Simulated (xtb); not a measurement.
xtb input:

```bash
xtb mol.xyz --gfn 2 --sp --chrg 0 --uhf 1
```
mol.xyz:
```
3

As    -0.14653518    -0.20555075     0.32176302
F      1.33592544    -0.37212610    -0.58230773
F     -0.79862979     1.12581217    -0.59749001
```

Which total energy does the run end on?

-11.85136 Eh (GFN2-xTB).
